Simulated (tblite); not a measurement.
Record of a relaxation.

C2H7AlAsF.
Atom-mapped SMILES: `[CH3:1][AsH:2][CH2:3][AlH:4][F:5]` (hydrogens: H6, H7, H8 on C1; H9 on As2; H10, H11 on C3; H12 on Al4)

Computed with GFN2-xTB (tblite), gas phase: L-BFGS steps from a force-field or distance-geometry start until the largest atomic force falls under 0.01 eV/Å. 7 of its 110 geometries are shown.

Step 0: E = -436.1410 eV, largest atomic force 4.317 eV/Å
```
atom  x, y, z in Å  |  force x, y, z in eV/Å
C1     -1.736    0.651   -0.108   -0.992   0.865   1.453
As2    -0.862   -1.046   -0.416   -0.902  -1.559  -3.923
C3      1.091   -0.974   -0.395    1.383   0.233   1.319
Al4     1.819    0.671    0.464   -0.033   1.407  -0.498
F5      2.222    2.034   -0.594   -0.363  -1.510   1.351
H6     -2.321    0.648    0.853    0.644   0.315  -0.615
H7     -2.499    0.854   -0.898    0.636  -0.366   0.352
H8     -1.024    1.497   -0.137   -0.158  -0.435   0.238
H9     -1.448   -2.245    0.386    0.534   0.869   1.180
H10     1.538   -1.039   -1.409   -0.658  -0.084   0.050
H11     1.512   -1.838    0.162   -0.243   0.124  -0.157
H12     1.709    0.786    2.067    0.152   0.140  -0.750
```

Step 18: E = -437.5964 eV, largest atomic force 0.105 eV/Å
```
atom  x, y, z in Å  |  force x, y, z in eV/Å
C1     -1.692    0.560   -0.152    0.048  -0.016  -0.022
As2    -0.967   -1.190   -0.760   -0.009   0.033  -0.006
C3      0.996   -0.948   -0.401   -0.047  -0.019  -0.016
Al4     1.637    0.709    0.480   -0.032   0.005   0.088
F5      2.199    1.973   -0.417   -0.024   0.041  -0.015
H6     -2.138    0.468    0.833   -0.012   0.033   0.083
H7     -2.458    0.925   -0.834    0.012   0.001  -0.052
H8     -0.898    1.312   -0.107    0.101  -0.022   0.001
H9     -1.226   -1.861    0.567    0.001  -0.020   0.028
H10     1.506   -1.026   -1.377   -0.035   0.014  -0.035
H11     1.295   -1.848    0.150    0.067  -0.025   0.019
H12     1.748    0.926    1.992   -0.071  -0.024  -0.073
```

Step 36: E = -437.6616 eV, largest atomic force 0.229 eV/Å
```
atom  x, y, z in Å  |  force x, y, z in eV/Å
C1     -1.525    0.591   -0.128    0.067  -0.115  -0.045
As2    -0.969   -1.262   -0.629   -0.203   0.077   0.074
C3      1.003   -1.018   -0.480    0.199   0.025   0.034
Al4     1.412    0.690    0.459    0.035  -0.044   0.034
F5      1.934    2.022   -0.362    0.006   0.031  -0.042
H6     -2.007    0.611    0.848   -0.054   0.016  -0.080
H7     -2.203    1.011   -0.873    0.052  -0.007   0.103
H8     -0.632    1.239   -0.077   -0.070  -0.026  -0.031
H9     -1.168   -1.828    0.770    0.112   0.095  -0.062
H10     1.412   -1.030   -1.504   -0.066   0.083  -0.046
H11     1.420   -1.921   -0.021   -0.033  -0.075   0.085
H12     1.323    0.894    1.971   -0.046  -0.060  -0.025
```

Step 54: E = -437.7016 eV, largest atomic force 0.212 eV/Å
```
atom  x, y, z in Å  |  force x, y, z in eV/Å
C1     -1.492    0.616   -0.146   -0.004  -0.115  -0.037
As2    -0.940   -1.278   -0.418   -0.162   0.016   0.093
C3      1.029   -1.033   -0.577    0.143   0.128   0.091
Al4     1.355    0.613    0.479   -0.086  -0.126  -0.117
F5      1.857    1.968   -0.311    0.086   0.144   0.062
H6     -2.112    0.728    0.739   -0.062  -0.058   0.038
H7     -2.064    0.985   -0.999    0.115  -0.005  -0.008
H8     -0.606    1.257   -0.016   -0.027   0.031  -0.059
H9     -0.859   -1.591    1.067   -0.013   0.072  -0.067
H10     1.322   -0.972   -1.637   -0.090  -0.057   0.062
H11     1.476   -1.951   -0.177    0.031  -0.073  -0.111
H12     1.034    0.657    1.971    0.069   0.043   0.054
```

Step 73: E = -437.7798 eV, largest atomic force 0.099 eV/Å
```
atom  x, y, z in Å  |  force x, y, z in eV/Å
C1     -1.554    0.547   -0.211    0.012  -0.010   0.006
As2    -0.939   -1.327   -0.121    0.018   0.016   0.027
C3      0.961   -0.994   -0.642   -0.010  -0.014   0.033
Al4     1.437    0.572    0.479    0.003   0.085  -0.023
F5      2.071    2.012   -0.029   -0.033  -0.093  -0.010
H6     -2.380    0.727    0.475   -0.011  -0.011  -0.049
H7     -1.885    0.790   -1.221   -0.006  -0.003   0.006
H8     -0.735    1.236    0.048    0.029  -0.006   0.029
H9     -0.653   -1.269    1.369   -0.001   0.006  -0.055
H10     1.012   -0.879   -1.735   -0.020   0.006   0.009
H11     1.516   -1.914   -0.413   -0.002   0.004  -0.044
H12     1.150    0.499    1.975    0.021   0.019   0.070
```

Step 91: E = -437.7903 eV, largest atomic force 0.020 eV/Å
```
atom  x, y, z in Å  |  force x, y, z in eV/Å
C1     -1.550    0.526   -0.223    0.005   0.002   0.001
As2    -0.940   -1.344   -0.068    0.003   0.013  -0.005
C3      0.940   -0.987   -0.624    0.001  -0.004   0.001
Al4     1.447    0.557    0.515    0.002   0.002  -0.004
F5      2.073    1.967   -0.070    0.001   0.007  -0.006
H6     -2.441    0.711    0.374   -0.005  -0.002  -0.002
H7     -1.784    0.757   -1.263    0.007  -0.001   0.002
H8     -0.757    1.216    0.107   -0.005  -0.015   0.013
H9     -0.646   -1.234    1.415   -0.004   0.003   0.002
H10     0.931   -0.776   -1.704    0.006  -0.011  -0.002
H11     1.512   -1.917   -0.510   -0.007   0.007  -0.003
H12     1.217    0.523    2.025   -0.001  -0.002   0.003
```

Step 109: E = -437.7918 eV, largest atomic force 0.006 eV/Å
```
atom  x, y, z in Å  |  force x, y, z in eV/Å
C1     -1.544    0.533   -0.205    0.001  -0.002   0.000
As2    -0.946   -1.342   -0.087    0.001  -0.001   0.001
C3      0.941   -0.993   -0.626    0.000   0.001   0.002
Al4     1.439    0.567    0.493    0.001   0.002  -0.001
F5      2.041    1.981   -0.111   -0.006  -0.002   0.001
H6     -2.474    0.698    0.336   -0.002   0.000   0.002
H7     -1.705    0.807   -1.249    0.000   0.000  -0.004
H8     -0.776    1.205    0.207    0.004   0.004   0.000
H9     -0.660   -1.262    1.399   -0.001   0.001  -0.001
H10     0.950   -0.811   -1.711    0.000  -0.001   0.000
H11     1.508   -1.922   -0.480   -0.001   0.001   0.000
H12     1.226    0.538    2.007    0.003  -0.003   0.001
```

**Question.** Summarise the path.

**Answer.** The energy falls by 38.07 kcal/mol from step 0 to step 109; nine tenths of that is first reached at step 26. It falls at every step. The largest force goes from 4.317 to 0.006 eV/Å. Among the bonds Al4–F5 changes most, from 1.772 to 1.651 Å; the atoms move by 0.701 Å rms after alignment.

**Question.** Follow the three bonds and two angles with the largest change from start to end.

**Answer.** 
```tsv
step	E above end (kcal/mol)	largest force (eV/Å)	Al4–F5 (Å)	Al4–H12 (Å)	As2–H9 (Å)	C1–As2–H9 (°)	C3–As2–H9 (°)
0	38.07	4.317	1.772	1.611	1.557	115.0	113.5
5	11.39	0.820	1.674	1.497	1.579	100.1	101.1
9	6.32	0.429	1.641	1.536	1.484	94.4	94.8
14	4.69	0.241	1.654	1.514	1.513	93.6	93.6
19	4.46	0.160	1.649	1.537	1.508	93.6	93.5
24	3.99	0.275	1.654	1.521	1.513	94.8	94.0
28	3.66	0.132	1.650	1.526	1.510	94.8	95.2
33	3.29	0.195	1.653	1.527	1.516	94.7	95.6
38	2.79	0.193	1.650	1.532	1.516	94.2	95.3
43	2.63	0.102	1.651	1.526	1.510	93.7	94.2
47	2.49	0.168	1.655	1.536	1.511	93.6	93.1
52	2.31	0.171	1.649	1.521	1.512	94.4	92.6
57	1.74	0.279	1.652	1.538	1.511	93.7	92.8
62	0.77	0.225	1.650	1.530	1.514	92.6	91.9
66	0.47	0.124	1.649	1.534	1.514	93.1	92.8
71	0.32	0.090	1.653	1.529	1.516	93.7	94.0
76	0.21	0.093	1.648	1.527	1.515	93.8	94.4
81	0.07	0.050	1.652	1.529	1.514	93.5	94.1
85	0.04	0.024	1.650	1.530	1.516	93.9	94.6
90	0.04	0.016	1.651	1.528	1.516	94.0	94.4
95	0.03	0.034	1.650	1.529	1.516	93.8	94.6
100	0.02	0.023	1.650	1.529	1.516	93.4	94.8
104	0.01	0.023	1.650	1.529	1.515	93.4	94.6
109	0.00	0.006	1.651	1.529	1.515	93.8	94.4
```

What follows is the cost of the whole relaxation. Hardware: Arm Neoverse N1, one thread, on a shared host. Cost: 0.94 s wall.
